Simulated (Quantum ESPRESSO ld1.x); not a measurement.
Cf I, configuration [Rn] 5f10 7s2.

Calculated with ld1.x of Quantum ESPRESSO 7.5: scalar-relativistic Kohn-Sham, LDA (Slater exchange, VWN5 correlation), spin-polarised, spherical densities, point nucleus; open shells are filled with parallel spins first.

Energy parts (hartree):
part                      energy
total                 -32929.854
kinetic                39984.818
electron-nucleus      -84545.669
Hartree                12145.602
exchange-correlation    -514.605

Orbitals (lengths in bohr, moments of r in powers of bohr; r(90%) holds 90 % of the orbital's charge):
1s down: occ. 1; eigenvalue (hartree) -4988.24; <r^2> 0.0002172; r(90%) 0.0231; <1/r> 138.9; <r> 0.01237
1s up: occ. 1; eigenvalue (hartree) -4988.24; <r^2> 0.0002172; r(90%) 0.0231; <1/r> 138.9; <r> 0.01237
2s up: occ. 1; eigenvalue (hartree) -955.968; <r^2> 0.003219; r(90%) 0.0814; <1/r> 32.73; <r> 0.05192
2s down: occ. 1; eigenvalue (hartree) -955.967; <r^2> 0.003219; r(90%) 0.0814; <1/r> 32.73; <r> 0.05192
2p up: occ. 3; eigenvalue (hartree) -773.992; <r^2> 0.002993; r(90%) 0.0809; <1/r> 26.20; <r> 0.04937
2p down: occ. 3; eigenvalue (hartree) -773.991; <r^2> 0.002993; r(90%) 0.0809; <1/r> 26.20; <r> 0.04937
3s up: occ. 1; eigenvalue (hartree) -246.128; <r^2> 0.02066; r(90%) 0.197; <1/r> 11.97; <r> 0.1342
3s down: occ. 1; eigenvalue (hartree) -246.110; <r^2> 0.02066; r(90%) 0.197; <1/r> 11.97; <r> 0.1342
3p up: occ. 3; eigenvalue (hartree) -196.420; <r^2> 0.02280; r(90%) 0.210; <1/r> 10.16; <r> 0.1401
3p down: occ. 3; eigenvalue (hartree) -196.401; <r^2> 0.02280; r(90%) 0.210; <1/r> 10.16; <r> 0.1401
3d up: occ. 5; eigenvalue (hartree) -157.736; <r^2> 0.01909; r(90%) 0.198; <1/r> 9.353; <r> 0.1279
3d down: occ. 5; eigenvalue (hartree) -157.721; <r^2> 0.01909; r(90%) 0.198; <1/r> 9.354; <r> 0.1279
4s up: occ. 1; eigenvalue (hartree) -64.9171; <r^2> 0.09408; r(90%) 0.413; <1/r> 5.242; <r> 0.2888
4s down: occ. 1; eigenvalue (hartree) -64.9036; <r^2> 0.09409; r(90%) 0.413; <1/r> 5.242; <r> 0.2888
4p up: occ. 3; eigenvalue (hartree) -48.7415; <r^2> 0.1121; r(90%) 0.453; <1/r> 4.518; <r> 0.3142
4p down: occ. 3; eigenvalue (hartree) -48.7290; <r^2> 0.1121; r(90%) 0.453; <1/r> 4.518; <r> 0.3142
4d up: occ. 5; eigenvalue (hartree) -34.0277; <r^2> 0.1213; r(90%) 0.479; <1/r> 4.078; <r> 0.3249
4d down: occ. 5; eigenvalue (hartree) -34.0140; <r^2> 0.1213; r(90%) 0.479; <1/r> 4.078; <r> 0.3248
4f up: occ. 7; eigenvalue (hartree) -18.9484; <r^2> 0.1160; r(90%) 0.485; <1/r> 3.741; <r> 0.3157
4f down: occ. 7; eigenvalue (hartree) -18.9292; <r^2> 0.1159; r(90%) 0.485; <1/r> 3.741; <r> 0.3157
5s up: occ. 1; eigenvalue (hartree) -14.8216; <r^2> 0.3873; r(90%) 0.830; <1/r> 2.416; <r> 0.5886
5s down: occ. 1; eigenvalue (hartree) -14.7643; <r^2> 0.3864; r(90%) 0.829; <1/r> 2.420; <r> 0.5879
5p up: occ. 3; eigenvalue (hartree) -9.66370; <r^2> 0.4998; r(90%) 0.948; <1/r> 2.056; <r> 0.6673
5p down: occ. 3; eigenvalue (hartree) -9.59275; <r^2> 0.4985; r(90%) 0.947; <1/r> 2.060; <r> 0.6664
5d up: occ. 5; eigenvalue (hartree) -4.68148; <r^2> 0.6798; r(90%) 1.12; <1/r> 1.722; <r> 0.7736
5d down: occ. 5; eigenvalue (hartree) -4.60026; <r^2> 0.6785; r(90%) 1.12; <1/r> 1.725; <r> 0.7727
6s up: occ. 1; eigenvalue (hartree) -2.11079; <r^2> 1.882; r(90%) 1.85; <1/r> 1.023; <r> 1.297
6s down: occ. 1; eigenvalue (hartree) -2.03850; <r^2> 1.904; r(90%) 1.86; <1/r> 1.017; <r> 1.304
6p up: occ. 3; eigenvalue (hartree) -0.91781; <r^2> 3.087; r(90%) 2.40; <1/r> 0.7836; <r> 1.652
6p down: occ. 3; eigenvalue (hartree) -0.86626; <r^2> 3.171; r(90%) 2.44; <1/r> 0.7728; <r> 1.673
5f up: occ. 7; eigenvalue (hartree) -0.18836; <r^2> 1.781; r(90%) 1.93; <1/r> 1.140; <r> 1.190
7s up: occ. 1; eigenvalue (hartree) -0.15671; <r^2> 16.86; r(90%) 5.71; <1/r> 0.3244; <r> 3.849
7s down: occ. 1; eigenvalue (hartree) -0.14971; <r^2> 17.58; r(90%) 5.83; <1/r> 0.3172; <r> 3.930
5f down: occ. 3; eigenvalue (hartree) -0.11262; <r^2> 1.957; r(90%) 2.03; <1/r> 1.119; <r> 1.230

The highest occupied level is 5f down at -3.065 eV. For comparison, the ionisation energy in NIST's Atomic Spectra Database is 6.282 eV (measured). In exact Kohn-Sham theory the highest level is minus the ionisation energy, but local and semilocal functionals leave it too shallow, through self-interaction and a potential that decays too fast; potentials with the right tail come closer. Spin moment in Bohr magnetons: 4. The density falls to 0.001 e/bohr^3 at r = 5.05 bohr.

Beside tabulated values, note that scalar-relativistic runs lack spin-orbit coupling.

Cost: the calculation behind this took 1.1 s of wall time on one thread (processor not recorded).
